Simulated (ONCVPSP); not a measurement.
# actinium (Ac): ONCV pseudisation with LDA (Perdew-Zunger), scalar-relativistic reference atom.

The input file (ONCVPSP 4.0.1):

```
# ATOM AND REFERENCE CONFIGURATION
# atsym  z   nc   nv     iexc    psfile
  Ac 89.00   13    4        3      upf
#
#   n    l    f
    1    0    2.00
    2    0    2.00
    2    1    6.00
    3    0    2.00
    3    1    6.00
    3    2   10.00
    4    0    2.00
    4    1    6.00
    4    2   10.00
    4    3   14.00
    5    0    2.00
    5    1    6.00
    5    2   10.00
    6    0    2.00
    6    1    6.00
    6    2    1.00
    7    0    1.50
#
# PSEUDOPOTENTIAL AND OPTIMIZATION
# lmax
    3
#
#   l,   rc,      ep,       ncon, nbas, qcut
    0    2.35    0.00    4    8    5.10
    1    2.00    0.00    3    7    4.80
    2    4.00    0.00    3    8    4.30
    3    3.70    0.44    3    6    3.10
#
# LOCAL POTENTIAL
# lloc, lpopt,  rc(5),   dvloc0
    4    1    1.50    4.00
#
# VANDERBILT-KLEINMAN-BYLANDER PROJECTORs
# l, nproj, debl
    0    2    0.40
    1    2    3.00
    2    2    3.30
    3    1    1.50
#
# MODEL CORE CHARGE
# icmod, fcfact, rcfact
    2    0.35    0.75
#
# LOG DERIVATIVE ANALYSIS
# epsh1, epsh2, depsh
   -3.00    5.00    0.02
#
# OUTPUT GRID
# rlmax, drl
    6.00    0.01
#
# TEST CONFIGURATIONS
# ncnf
    4
# nvcnf
#   n    l    f
    4
    6    0    2.00
    6    1    6.00
    6    2    1.00
    7    0    2.00
#
    4
    6    0    2.00
    6    1    6.00
    6    2    1.00
    7    0    1.00
#
    4
    6    0    2.00
    6    1    6.00
    6    2    1.00
    7    0    0.00
#
    5
    6    0    2.00
    6    1    6.00
    6    2    1.00
    7    0    0.00
    7    1    2.00
#
```

Command:

```bash
oncvpsp.x < Ac.dat > Ac.out
```

Resulting log (shortened: citation, most of the input echo, consistency checks and plot data are left out):

```
ONCVPSP  (Optimized Norm-Conservinng Vanderbilt PSeudopotential)
scalar-relativistic version 4.0.1

#   n    l    f        energy (Ha)
    1    0    2.00    -3.9338996E+03
    2    0    2.00    -7.2635711E+02
    2    1    6.00    -6.0992490E+02
    3    0    2.00    -1.8119454E+02
    3    1    6.00    -1.4860811E+02
    3    2   10.00    -1.1891957E+02
    4    0    2.00    -4.5067220E+01
    4    1    6.00    -3.4412109E+01
    4    2   10.00    -2.3218612E+01
    4    3   14.00    -1.1167168E+01
    5    0    2.00    -9.7635974E+00
    5    1    6.00    -6.5381459E+00
    5    2   10.00    -3.0495455E+00
    6    0    2.00    -1.6029221E+00
    6    1    6.00    -8.4623560E-01
    6    2    1.00    -1.8040822E-01
    7    0    1.50    -2.3652174E-01

Reference configufation results
  iterations    22
  all-electron total energy (Ha)   -2.56907276D+04

Begin loop to  construct optimized pseudo wave functions
and semi-local pseudopoentials for all angular momenta

Calculating optimized projector #   1

 for l=   0

    Fraction of norm inside rc  0.920003
    Optimizing pswf for qcut=   5.09 a_B^-1,  ecut=  12.96 Ha
    Residual kinetic energy error=  6.39D-06 Ha

    Energy error per electron        Cutoff
         Ha          eV             Ha
         0.01000     0.27211        7.28
         0.00100     0.02721        9.47
         0.00010     0.00272       11.09
         0.00001     0.00027       12.78

Calculating optimized projector #   2

 for l=   0

    Fraction of norm inside rc  0.067941
    Optimizing pswf for qcut=   5.09 a_B^-1,  ecut=  12.96 Ha
    Residual kinetic energy error=  5.95D-06 Ha

    Energy error per electron        Cutoff
         Ha          eV             Ha
         0.01000     0.27211        6.16
         0.00100     0.02721        8.86
         0.00010     0.00272       10.86
         0.00001     0.00027       12.65

   Wellstate for l =  1  n =  8
     eigenvalue =   2.1538
     asymptotic potential =   2.6538
     half-point radius =  3.5859

Calculating optimized projector #   1

 for l=   1

    Fraction of norm inside rc  0.558831
    Optimizing pswf for qcut=   4.79 a_B^-1,  ecut=  11.48 Ha
    Residual kinetic energy error=  2.52D-04 Ha

    Energy error per electron        Cutoff
         Ha          eV             Ha
         0.01000     0.27211        7.02
         0.00100     0.02721        9.93
         0.00010     0.00272       20.46
         0.00001     0.00027       53.51

Calculating optimized projector #   2

 for l=   1

    Fraction of norm inside rc  0.096774
    Optimizing pswf for qcut=   4.79 a_B^-1,  ecut=  11.48 Ha
    Residual kinetic energy error=  1.19D-03 Ha

    Energy error per electron        Cutoff
         Ha          eV             Ha
         0.01000     0.27211        9.04
         0.00100     0.02721       11.84
         0.00010     0.00272       30.34
         0.00001     0.00027       50.85

   Wellstate for l =  2  n = 11
     eigenvalue =   3.1196
     asymptotic potential =   3.6196
     half-point radius =  6.9743

Calculating optimized projector #   1

 for l=   2

    Fraction of norm inside rc  0.736938
    Optimizing pswf for qcut=   4.30 a_B^-1,  ecut=   9.23 Ha
    Residual kinetic energy error=  2.44D-10 Ha

    Energy error per electron        Cutoff
         Ha          eV             Ha
         0.01000     0.27211        2.76
         0.00100     0.02721        3.98
         0.00010     0.00272        5.06
         0.00001     0.00027        6.08

Calculating optimized projector #   2

 for l=   2

    Fraction of norm inside rc  0.187399
    Optimizing pswf for qcut=   4.30 a_B^-1,  ecut=   9.23 Ha
    Residual kinetic energy error=  7.84D-06 Ha

    Energy error per electron        Cutoff
         Ha          eV             Ha
         0.01000     0.27211        5.18
         0.00100     0.02721        5.96
         0.00010     0.00272        8.35
         0.00001     0.00027        9.71

WARNING wellstate: localized bound state found for n= 5 l= 3
WARNING this state with energy -0.10418231
WARNING will be used for the first projector

Calculating optimized projector #   1

 for l=   3

    Fraction of norm inside rc  0.914787
    Optimizing pswf for qcut=   3.10 a_B^-1,  ecut=   4.79 Ha
    Residual kinetic energy error=  1.20D-02 Ha

    Energy error per electron        Cutoff
         Ha          eV             Ha
         0.01000     0.27211        5.52
         0.00100     0.02721       12.22
         0.00010     0.00272       26.38
         0.00001     0.00027       60.25

Construct Vanderbilt / Kleinmman-Bylander projectors

B matrix Hermiticity error, ll=   0
   1   2    1.2328E-04

  Orthonormal projector coefficients  6.0352E+00  9.8505E-01

B matrix Hermiticity error, ll=   1
   1   2   -3.3477E-04

  Orthonormal projector coefficients  5.6940E+00  1.0992E+00

B matrix Hermiticity error, ll=   2
   1   2    1.2464E-04

  Orthonormal projector coefficients  3.2798E+00  4.9632E-01

Model core correction analysis
  based on d2Exc/dn_idn_j

d2excae - all-electron derivatives

   -2.096994D-02   -1.736786D-02   -5.701128D-03   -2.132622D-03
   -1.736716D-02   -1.871422D-02   -1.015413D-02   -4.397240D-03
   -5.700726D-03   -1.015366D-02   -1.664317D-02   -1.654411D-02
   -2.132474D-03   -4.396549D-03   -1.653877D-02   -2.251061D-02

d2excps - pseudofunction derivatives with no core correction

   -3.575571D-02   -2.480692D-02   -7.522497D-03   -3.777430D-03
   -2.480817D-02   -2.321497D-02   -1.136409D-02   -5.120256D-03
   -7.522756D-03   -1.136391D-02   -1.685670D-02   -1.667986D-02
   -3.777843D-03   -5.119650D-03   -1.667451D-02   -2.271594D-02

rms 2nd derivative error    4.781034E-03

amplitude prefactor, scale prefactor
   13.3637    1.1291

d2excps - pseudofunction derivatives with core correction

   -2.142492D-02   -1.806100D-02   -6.415165D-03   -2.246291D-03
   -1.806107D-02   -1.946950D-02   -1.066449D-02   -4.493587D-03
   -6.415005D-03   -1.066410D-02   -1.670620D-02   -1.658795D-02
   -2.246198D-03   -4.492917D-03   -1.658260D-02   -2.253268D-02

rms 2nd derivative error    4.564236E-04

Pseudoatom total energy  -29.867585

Diagnostic tests using Vanderbilt-Kleinman-Bylander pseudopotentials
  1 or more projectors used as specified by nproj input data

   l    rcore       rmatch      e in        delta e   norm test  slope test

   0   2.3529369   2.4243771  -1.6029221   0.0000001   1.0001198   1.0001183
   0   2.3529369   2.4243771  -0.2365217   0.0000019   1.0000316   1.0000275

   1   2.0020033   2.0627885  -0.8462356   0.0000382   1.0000824   1.0002247
   1   2.0020033   2.0627885   2.1537644   0.0000149   1.0004165   1.0004165

   2   4.0071035   4.1287678  -0.1804082  -0.0000003   1.0000130   1.0000138
   2   4.0071035   4.1287678   3.1195918   0.0000543   1.0001431   1.0001431

   3   3.7072921   3.8198536  -0.1041823  -0.0001120   0.9993183   0.9987167

 Testing for bound ghosts
   n   l    E NL Schr. Eq   E Basis Diag.   E Cutoff

   1   0       -1.602922       -1.602921     47.73
   2   0       -0.236520       -0.216945     47.73

   2   1       -0.846197       -0.845986     55.33

   3   2       -0.180409       -0.180357     21.47

   4   3       -0.104294       -0.102896     10.82

 Testing for highly-localized positive-energy ghosts
       l    <radius>/rc     E Basis Diag.   E Cutoff

       0        0.370601        2.833276     47.73  WARNING - GHOST(+)

Test configuration 0

   n   l     f        eae           eps        diff
   1   0  2.0000-3933.89958057
   2   0  2.0000 -726.35711426
   2   1  6.0000 -609.92490421
   3   0  2.0000 -181.19453843
   3   1  6.0000 -148.60811397
   3   2 10.0000 -118.91957240
   4   0  2.0000  -45.06721968
   4   1  6.0000  -34.41210949
   4   2 10.0000  -23.21861195
   4   3 14.0000  -11.16716824
   5   0  2.0000   -9.76359739
   5   1  6.0000   -6.53814592
   5   2 10.0000   -3.04954553
   6   0  2.0000   -1.60292211   -1.60292202    8.75D-08
   6   1  6.0000   -0.84623560   -0.84619737    3.82D-05
   6   2  1.0000   -0.18040822   -0.18040856   -3.40D-07
   7   0  1.5000   -0.23652174   -0.23651982    1.92D-06

    Total energies and differences
      AE_ref= -2.56907276D+04  AE_tst= -2.56907276D+04  dif=  0.00D+00
      PS_ref= -2.98675850D+01  PS_tst= -2.98675850D+01  dif=  3.20D-14
      PSP excitation error= -3.20D-14

Test configuration 1

   n   l     f        eae           eps        diff
   1   0  2.0000-3933.79586129
   2   0  2.0000 -726.25364022
   2   1  6.0000 -609.82143091
   3   0  2.0000 -181.09104495
   3   1  6.0000 -148.50462126
   3   2 10.0000 -118.81609586
   4   0  2.0000  -44.96373225
   4   1  6.0000  -34.30862760
   4   2 10.0000  -23.11513889
   4   3 14.0000  -11.06369570
   5   0  2.0000   -9.66023960
   5   1  6.0000   -6.43483514
   5   2 10.0000   -2.94634877
   6   0  2.0000   -1.50020180   -1.50000719    1.95D-04
   6   1  6.0000   -0.74411675   -0.74406679    5.00D-05
   6   2  1.0000   -0.08738425   -0.08742269   -3.84D-05
   7   0  2.0000   -0.15031720   -0.15030163    1.56D-05

    Total energies and differences
      AE_ref= -2.56907276D+04  AE_tst= -2.56908241D+04  dif= -9.64D-02
      PS_ref= -2.98675850D+01  PS_tst= -2.99640314D+01  dif= -9.64D-02
      PSP excitation error=  2.27D-05

Test configuration 2

   n   l     f        eae           eps        diff
   1   0  2.0000-3934.01340536
   2   0  2.0000 -726.47065452
   2   1  6.0000 -610.03844214
   3   0  2.0000 -181.30808469
   3   1  6.0000 -148.72165845
   3   2 10.0000 -119.03310149
   4   0  2.0000  -45.18073622
   4   1  6.0000  -34.52561604
   4   2 10.0000  -23.33210607
   4   3 14.0000  -11.28066028
   5   0  2.0000   -9.87689402
   5   1  6.0000   -6.65136470
   5   2 10.0000   -3.16258744
   6   0  2.0000   -1.71513772   -1.71538032   -2.43D-04
   6   1  6.0000   -0.95738557   -0.95736301    2.26D-05
   6   2  1.0000   -0.28091152   -0.28086338    4.81D-05
   7   0  1.0000   -0.32810337   -0.32812469   -2.13D-05

    Total energies and differences
      AE_ref= -2.56907276D+04  AE_tst= -2.56905867D+04  dif=  1.41D-01
      PS_ref= -2.98675850D+01  PS_tst= -2.97266156D+01  dif=  1.41D-01
      PSP excitation error= -4.10D-05

Test configuration 3

   n   l     f        eae           eps        diff
   1   0  2.0000-3934.26608567
   2   0  2.0000 -726.72260795
   2   1  6.0000 -610.29038618
   3   0  2.0000 -181.56001316
   3   1  6.0000 -148.97358037
   3   2 10.0000 -119.28499200
   4   0  2.0000  -45.43253377
   4   1  6.0000  -34.77737952
   4   2 10.0000  -23.58383254
   4   3 14.0000  -11.53237792
   5   0  2.0000  -10.12796390
   5   1  6.0000   -6.90218128
   5   2 10.0000   -3.41285140
   6   0  2.0000   -1.96264078   -1.96355257   -9.12D-04
   6   1  6.0000   -1.20124443   -1.20127721   -3.28D-05
   6   2  1.0000   -0.49836889   -0.49819602    1.73D-04

    Total energies and differences
      AE_ref= -2.56907276D+04  AE_tst= -2.56901631D+04  dif=  5.65D-01
      PS_ref= -2.98675850D+01  PS_tst= -2.93028422D+01  dif=  5.65D-01
      PSP excitation error= -2.10D-04

Test configuration 4

   n   l     f        eae           eps        diff
   1   0  2.0000-3933.89074986
   2   0  2.0000 -726.34821405
   2   1  6.0000 -609.91593486
   3   0  2.0000 -181.18585439
   3   1  6.0000 -148.59941918
   3   2 10.0000 -118.91086529
   4   0  2.0000  -45.05858116
   4   1  6.0000  -34.40345792
   4   2 10.0000  -23.20994878
   4   3 14.0000  -11.15850978
   5   0  2.0000   -9.75470351
   5   1  6.0000   -6.52913079
   5   2 10.0000   -3.04028349
   6   0  2.0000   -1.59262467   -1.59309205   -4.67D-04
   6   1  6.0000   -0.83358151   -0.83349107    9.04D-05
   6   2  1.0000   -0.15440398   -0.15425545    1.49D-04
   7   1  2.0000   -0.08508762   -0.08510425   -1.66D-05

    Total energies and differences
      AE_ref= -2.56907276D+04  AE_tst= -2.56906020D+04  dif=  1.26D-01
      PS_ref= -2.98675850D+01  PS_tst= -2.97419951D+01  dif=  1.26D-01
      PSP excitation error=  7.32D-05
```

The run took about 6.4 s on one core of a shared server CPU.
